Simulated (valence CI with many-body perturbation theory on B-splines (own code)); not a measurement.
Cm90+ in brief

Calculated by relativistic CI+MBPT: four valence electrons over a frozen Dirac-Fock core [He], a basis of 11 s, 11 p, 9 d, 7 f, 5 g, 2 h, 1 i functions for each j, with the one-electron correlation potential Σ1 (screened to all orders), the two-electron term Σ2, the three-electron term Σ3, Breit, model QED; selected single and double excitations, second order for the rest (own B-spline code, finite nucleus).

No measured spectrum was set against this ion. As an estimate, large intervals hold to a few tenths of a per cent, small ones and those within an open d or f shell to about a per cent. Among the levels kept, up to 270 cm⁻¹ of a level comes from second order outside the variational space, and about a tenth of that is noise between levels of different J, which matters for small intervals.

Levels are named by their leading jj configuration (3d3/2^4 stands for four electrons in 3d with j = 3/2), which in mixed levels can hold well under half, so a name can repeat and another be missing.

Rates and lifetimes use the calculated energies. Strong lines usually hold to 10 to 20 %, long lifetimes can be off by a factor of two.

Task: What is the ground level?

Result: (2s^2 2p1/2^2) J=0, composition 67 % 2s2.2p2 3P + 33 % 2s2.2p2 1S.

Task: What are the static dipole polarisabilities of the lowest levels?

Result: (2s^2 2p1/2^2) J=0 1.41e-05 bohr³, of which the core gives 5.74e-08.

Task: How well does LS coupling describe the low levels?

Result: Among the lowest 20 levels the leading LS term, summed over configurations, holds 69 % on average. For single configurations the figures are 69 % in LS and 100 % in jj coupling. Terms mix most in the J = 1 level at 44666 × 10³ cm⁻¹, where the leading one holds 32 %.

Task: Where does the other parity begin?

Result: At (2s 2p1/2^2 2p3/2) J=2, 43634 × 10³ cm⁻¹.

Task: Among levels below 216220 × 10³ cm⁻¹, which E1 lines absorb most strongly from the ground level?

Result: to (2s^2 2p1/2 3d3/2) J=1 at 0.05757 nm, f = 0.940; to (2s 2p1/2^2 2p3/2) J=1 at 0.2239 nm, f = 0.440; to (2s 2p1/2^2 3p1/2) J=1 at 0.06082 nm, f = 0.286.

Run time: the calculation behind this took 2.9 min of wall time on one thread of AMD EPYC 7R43 (Zen 3). The host was shared, so the time is rough.
